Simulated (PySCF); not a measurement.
Sc2(mu-Cl)2(Cl)4 (Cl6Sc2), SMILES [Cl][Sc]([Cl])[Cl].[Cl][Sc]([Cl])[Cl] (of the two monomers; the molecule is their bridged dimer), neutral, multiplicity 1.

Coordinates come from a B3LYP-D3(BJ)/def2-SVP optimisation.

Calculation: B3LYP-D3(BJ)/def2-SVP in PySCF.

Frequencies are harmonic and unscaled.

Computed normal modes with their intensities:
```csv
mode,ν (cm⁻¹),IR (km/mol),moving atoms (share of kinetic energy)
1,16,0.6,Cl 99 %
2,43,0.0,Cl 100 %
3,65,0.0,"Cl 69 %, Sc 31 %"
4,67,15.4,"Cl 79 %, Sc 21 %"
5,73,0.0,Cl 96 %
6,79,0.0,Cl 100 %
7,93,0.0,"Cl 62 %, Sc 38 %"
8,97,3.4,"Cl 89 %, Sc 11 %"
9,114,2.0,"Cl 87 %, Sc 13 %"
10,156,0.0,"Cl 63 %, Sc 37 %"
11,242,0.0,"Cl 54 %, Sc 46 %"
12,274,93.9,"Cl 84 %, Sc 16 %"
13,287,0.0,"Cl 91 %, Sc 9 %"
14,329,82.0,"Cl 50 %, Sc 50 %"
15,422,277.8,"Cl 57 %, Sc 43 %"
16,449,0.0,"Sc 51 %, Cl 49 %"
17,481,0.0,"Sc 55 %, Cl 45 %"
18,488,275.7,"Sc 57 %, Cl 43 %"
```
